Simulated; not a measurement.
Kinetic energies: the exact non-interacting value of the Kohn-Sham orbitals and orbital-free approximations, in hartree. Species: C3+ [He] 2s1; Fr [Rn] 7s1; In31+ [Ar]; Si4+ [Ne]; Am+ [Rn] 5f7 7s1. Calculated with a radial shooting solver on a logarithmic mesh with Libxc functionals: non-relativistic Kohn-Sham, exchange-only LDA, spin-polarised, spherical densities, point nucleus. Every spin shell is full or empty, so the densities are truly spherical. Functionals are evaluated on that one density, not self-consistently.

functional	C3+	Fr	In31+	Si4+	Am+
exact	34.2011	22461.2	5037.64	283.532	27679.7
Thomas-Fermi	30.795	21455	4699.1	262.21	26475
TF + vW	63.109	29180	7151.4	444.01	35717
TF + vW/9	34.385	22314	4971.6	282.41	27502
revAPBEK	34.587	22504	5024.5	285.66	27730
Thakkar	34.392	22284	4985.6	283.74	27454
Pearson	32.847	22281	4948.4	278.78	27465
PG1	50.788	25158	5938.6	360.06	30893
Ernzerhof	35.340	22358	4994.3	284.74	27554

Cost: 5 timed runs behind this took 0.11 to 0.47 s of wall time each (median 0.16 s), on one thread (processor not recorded).
